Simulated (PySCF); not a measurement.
Vertical excitation energies

3-methylbenzaldehyde, C₈H₈O.
SMILES: `Cc1cccc(C=O)c1`

Computed, not measured: TDDFT PBE0/def2-SVPD, vertical, gas phase, core orbitals frozen in the response in PySCF 2.14.0, density-fitted response routines. The structure is a single PBE0-D3(BJ)/def2-SVP conformer in the gas phase; no vibrational or solvent corrections. Torsions of this conformer, `[CH3:1][c:2]1[cH:3][cH:4][cH:5][c:6]([CH:7]=[O:8])[cH:9]1`: C5–C6–C7–O8 0°.

| state | E (eV) | E (hartree) | f | \|μ\| (D) | main configurations (H = HOMO, L = LUMO) |
| --- | --- | --- | --- | --- | --- |
| S1 | 3.74 | 0.1373 | 0.0001 | 0.10 | H-1→L (95%) |
| S2 | 4.63 | 0.1702 | 0.030 | 1.30 | H→L (75%), H-2→L (14%) |
| S3 | 5.20 | 0.1912 | 0.205 | 3.23 | H-2→L (69%), H→L (18%), H→L+1 (11%) |
| S4 | 5.84 | 0.2145 | 0.0001 | 0.07 | H-1→L+1 (99%) |
| S5 | 6.24 | 0.2292 | 0.337 | 3.78 | H→L+1 (54%), H-2→L+1 (16%), H-2→L (14%) |
| S6 | 6.56 | 0.2409 | 0.305 | 3.50 | H-2→L+1 (61%), H→L+1 (23%), H→L+3 (9%) |

The lowest singlet comes at 332 nm (360 kJ/mol) in the ultraviolet; it is dark (f under 0.0005); its leading configuration is HOMO-1→LUMO (95%). The strongest level in the table is S5 at 6.24 eV (199 nm, f = 0.337). Löwdin shares by element: HOMO carbon 65% or more (atoms not listed hold the other 35%); LUMO carbon 46% or more, oxygen 20% (atoms not listed hold the other 35%). The listed states span 2.82 eV, and the widest gap between neighbours is 0.90 eV (S1 to S2). Orbital energies (eV): HOMO-3 -10.05, HOMO-2 -7.77, HOMO-1 -7.55, HOMO -7.44, LUMO -1.90, LUMO+1 -0.62, LUMO+2 0.61. Weighted by f, the mean energy of these states is 6.05 eV. Singlets were solved by full linear response.

The TDDFT PBE0/def2-SVPD run behind this (17 atoms in its input) needed 2.4 min of wall time on one thread (processor not recorded).
